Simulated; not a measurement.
The radon ion Rn+ inside a hard spherical wall (all orbitals vanish at R), configuration held at [Hg] 6p5 and not refilled when levels cross. All-electron calculation, scalar-relativistic Kohn-Sham, LDA (Slater exchange, VWN5 correlation), spin-polarised, spherical densities, point nucleus; open shells are filled with parallel spins first (spin-orbit coupling, left out, can overturn this in heavy ions). Program: a radial shooting solver on a logarithmic mesh with Libxc functionals. Eigenvalues in eV for spin up, with the zero of energy where the potential of the charges vanishes at infinity; a dash marks a level that is unbound or too diffuse for the functional's potential to be trusted. A positive occupied level is held by the wall or, in an anion where self-interaction has pushed it up, behind a barrier. The pressure on the wall is -dE/dV.

R (bohr)  E (hartree)  kinetic (hartree)    e(5p)    e(5d)    e(6s)    e(6p)  e(7s, empty)  e(6d, empty)  pressure (GPa)
free      -23543.9658          27014.061  -137.31  -55.838  -31.332  -16.409        -5.829        -4.091               0
20        -23543.9658          27014.061  -137.31  -55.838  -31.332  -16.409        -5.829        -4.091        < 0.0001
15        -23543.9658          27014.061  -137.31  -55.838  -31.332  -16.409        -5.829        -4.090        < 0.0001
12        -23543.9658          27014.061  -137.31  -55.838  -31.332  -16.409        -5.821        -4.080        < 0.0001
10        -23543.9658          27014.061  -137.31  -55.838  -31.332  -16.409        -5.767        -4.036        0.000191
8         -23543.9656          27014.064  -137.30  -55.826  -31.322  -16.399        -5.413        -3.809          0.0150
6         -23543.9563          27014.156  -137.00  -55.533  -31.077  -16.150        -3.108        -2.533            1.13
5         -23543.9071          27014.535  -136.02  -54.590  -30.310  -15.289         1.449        -0.124            9.88
4         -23543.6100          27016.332  -132.66  -51.384  -27.627  -11.892        15.050         6.942            94.2
1.5       -23465.0668          27295.392   -5.996   85.661   228.71   300.99        695.23        393.72          244000

Time and hardware: 10 timed runs behind this needed 0.4 to 0.46 s of wall time each (median 0.44 s), on one thread (processor not recorded).
